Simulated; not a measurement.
The numbers below are computed, except where a source is named.
All-electron atom: Pu+ in [Hg] 5f6 6p5.75 7s1 6d0.25 (fractional occupations, a model configuration). Level of theory: scalar-relativistic Kohn-Sham, B86b exchange with PBE correlation, spin-polarised, spherical densities, finite nucleus; open shells are filled with parallel spins first (spin-orbit coupling, left out, can overturn this in heavy ions); Fermi nuclear charge, rms radius 5.8948 fm (a radial shooting solver on a logarithmic mesh with Libxc functionals).

Radial electron density D(r) = 4 pi r^2 rho(r):

| r (bohr) | D(r) (e/bohr) | spin D(r) |
|---|---|---|
| 0.001382 | 36.83 | 0.000796 |
| 0.001903 | 53.16 | 0.00112 |
| 0.0026 | 73.27 | 0.00148 |
| 0.00358 | 96.74 | 0.00184 |
| 0.004931 | 119.2 | 0.00206 |
| 0.006736 | 133.9 | 0.00201 |
| 0.009276 | 135.7 | 0.00172 |
| 0.01277 | 125.8 | 0.00175 |
| 0.01745 | 120.0 | 0.00309 |
| 0.02403 | 138.3 | 0.00599 |
| 0.03283 | 173.9 | 0.00688 |
| 0.04522 | 183.5 | 0.00141 |
| 0.06227 | 154.0 | 0.00619 |
| 0.08507 | 155.1 | 0.0827 |
| 0.1172 | 179.6 | 0.335 |
| 0.1613 | 134.9 | 0.830 |
| 0.2204 | 114.1 | 1.23 |
| 0.3035 | 128.1 | 0.723 |
| 0.418 | 72.45 | -0.00323 |
| 0.5711 | 43.45 | 1.30 |
| 0.7864 | 35.31 | 4.11 |
| 1.083 | 19.25 | 5.11 |
| 1.48 | 11.28 | 3.57 |
| 2.038 | 5.262 | 1.64 |
| 2.806 | 1.639 | 0.822 |
| 3.833 | 0.5284 | 0.449 |
| 5.279 | 0.1338 | 0.132 |
| 7.27 | 0.01413 | 0.0141 |
| 9.932 | 0.0004234 | 0.000423 |

D(r) has 4 maxima, at r = 0.00823, 0.0411, 0.115, 0.282 bohr, and minima at 0.0166, 0.0725, 0.202 bohr, inside which lie 1.83, 10.82, 30.12 electrons.

Timing: the calculation behind this needed 0.42 s of wall time on one thread (processor not recorded).
